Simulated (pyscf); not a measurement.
Structures and frequencies: ωB97X-D3(BJ)/def2-SVP in PySCF. Singlets are restricted, triplets unrestricted.

Singlet (Å):
```xyz
10

C      2.2845    -0.0702    -0.3915
O      1.3591     0.6237     0.1849
C      0.3749     0.0558     1.0836
C     -0.9790     0.0324     0.4048
H      2.1577    -1.1385    -0.0229
H      0.7167    -0.9550     1.3673
H      0.3715     0.7011     1.9746
H     -1.7451    -0.3374     1.1035
H     -1.2641     1.0433     0.0772
H     -0.9630    -0.6285    -0.4756
```

Triplet (Å):
```xyz
10

C     -2.6393    -1.1087    -0.5605
O     -1.5990    -1.5369    -1.2510
C     -0.6471    -0.5668    -1.7254
C      0.2312    -0.0505    -0.6008
H     -3.6473    -0.9759    -0.9943
H     -1.1929     0.2561    -2.2191
H     -0.0539    -1.0967    -2.4853
H      0.9782     0.6560    -0.9956
H      0.7596    -0.8829    -0.1116
H     -0.3760     0.4693     0.1561
```

For these two minima of :HC–O–CH₂–CH₃ (SMILES [CH]OCC), which spin state lies lower at ωB97X-D3(BJ)/def2-TZVP, and by how much (electronic energies)?

The singlet, by 23.7 kcal/mol. Zero-point energy shifts E(triplet) − E(singlet) by -0.7 kcal/mol. The 7 functionals that were run give +14.5 (r²SCAN) to +25.9 kcal/mol (ωB97M-D3(BJ)/def2-TZVP). :HC–O–CH₂–CH₃ [singlet] lies 63.0 kcal/mol over its isomer H₂C=C(CH₃)–OH (electronic energy, ωB97M-D3(BJ)/def2-TZVP). 

E(triplet) − E(singlet) by level (kcal/mol):

| level | gap |
|---|---|
| ωB97X-D3(BJ)/def2-TZVP | +23.7 |
| PBE/def2-TZVP | +20.4 |
| r²SCAN/def2-TZVP | +14.5 |
| B3LYP-D3(BJ)/def2-TZVP | +21.6 |
| PBE0-D3(BJ)/def2-TZVP | +17.7 |
| M06-2X/def2-TZVP | +21.4 |
| ωB97M-D3(BJ)/def2-TZVP | +25.9 |
| HF/def2-TZVP | +3.0 |

The triplet is the lowest one reached from the SCF start used.
